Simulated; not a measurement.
Calculated with an electronic-structure code (gas phase, PBE0-D4/def2-TZVP geometries, no zero-point term in ΔE). CCSD(T)/CBS adds triple-zeta CCSD(T) − MP2 to the extrapolated MP2 energy (def2 sets, frozen cores). DFT in def2-TZVPP. B3LYP here is the variant with VWN-RPA as its local correlation; programs differ in this. For Se outer-core shells are correlated without core-valence functions, which leaves a few kJ/mol of doubt a bond. Scalar relativity is left out up to krypton. Each species was taken in one conformer, which may not be the lowest.

`BN(C)[SiH2]F` + `CC(O)[SeH]` → `B[Se]C(C)O` + `CN[SiH2]F`  (ligand exchange at a B–N bond)

CCSD(T)/CBS gives +24.1 kJ/mol.

Another level gave +18.4 kJ/mol. Which?
A. PBE/def2-TZVPP
B. ωB97X-V/def2-TZVPP
C. B3LYP/def2-TZVPP
D. PBE0/def2-TZVPP

D. PBE0 18.4, ωB97X-V 28.0, B3LYP 23.2, PBE 14.0 kJ/mol.

Largest T1 diagnostic among the species: 0.013.

From PBE to PBE0 (25 % exact exchange), in def2-TZVPP and without D4, ΔE moves by +4.4 kJ/mol. In def2-TZVPP, CCSD(T) changes the Hartree–Fock value by −5.8 kJ/mol (the triples alone add −2.0 kJ/mol) and MP2 changes it by −8.0 kJ/mol.

CCSD(T)/CBS has its own doubt, a few kJ/mol and more with outer-core shells, so smaller differences from it don't rank the levels.

Wall times of runs on species here (10 to 12 atoms): PBE0-D4/def2-TZVPP single point (4 runs), 2.2 to 3.7 s each on 2 to 4 threads; PBE0-D4/def2-TZVP vibrational analysis, 3.2 min on 2 threads. They ran on various AMD EPYC and Arm Neoverse processors. The hosts were shared with other jobs. The program was a development build.
